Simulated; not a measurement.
The numbers below are computed, except where a source is named.
Problem. Successive ionisation energies (eV) of one element, from differences of total energies of ions in their ground configurations, starting at charge 44: 2186.4, 2264.9, 2344.4, 2425.0, 2506.5, 2589.0, 2976.5, 3052.6, 3129.2, 3206.4, 3284.2, 3362.5, 3517.4, 3598.7, 3680.6, 3763.0, 4083.9, 4162.8, 4242.0, 4321.3, 4808.9, 4896.5. Code: a radial shooting solver on a logarithmic mesh with Libxc functionals. Model: Dirac Kohn-Sham, exchange-only PBE, spin-unpolarised, spherical densities, finite nucleus; open shells fill j = l - 1/2 first; Fermi nuclear charge, rms radius 5.8153 fm. Which element is it?

Solution. Curium (Z = 96). The first species listed is Cm44+ in [Kr] 4d10 4f6, the last Cm65+ in [Ar] 3d10 4s2 4p1.

Run times: 23 timed runs behind this took 0.07 to 0.1 s of wall time each (median 0.09 s), on one thread (processor not recorded).
